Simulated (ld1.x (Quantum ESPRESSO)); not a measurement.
Building the RRKJ potential for Md (Z = 101) (LDA (PZ), scalar-relativistic).

* Element: Md (Z = 101)
* Generator: ld1.x (Quantum ESPRESSO) 7.5
* Type: norm-conserving RRKJ (Kleinman–Bylander form)
* Functional: LDA (PZ)
* Relativity: scalar-relativistic
* Frozen core: [Xe] 4f14 5d10
* Valence charge: 23
* Reference configuration: 5f13 6s2 6p6 6d0 7s0 7p0 (charge +2)
* Partial waves: 6p (bound): rc 2.00 bohr; 6d (bound, empty): rc 3.60 bohr; 5f (bound): rc 1.25 bohr; 6s (bound): rc 1.85 bohr
* Local potential: the s channel
* Core correction: none
* rho0: 0.01

- Cutoffs needed: 140 Ry and 180 Ry (the cutoffs (Ry, on a coarse ladder) from which the occupation-weighted sum of valence levels, in a spherical-Bessel basis at the reference potential, stays within 10 and 1 mRy of its value at 400 Ry)
- Ghost test: no extra level below or beside the all-electron valence levels (p, d, f, s tested) (spherical-Bessel basis up to 400 Ry, 20 bohr box)
- Largest excitation error: +1787 meV (all-electron minus pseudo) for 5f13 6s2 6p6 6d0 7s2 7p0, out of 7 test configurations

Run time: the calculation behind this needed 6.3 s on one thread (processor not recorded).
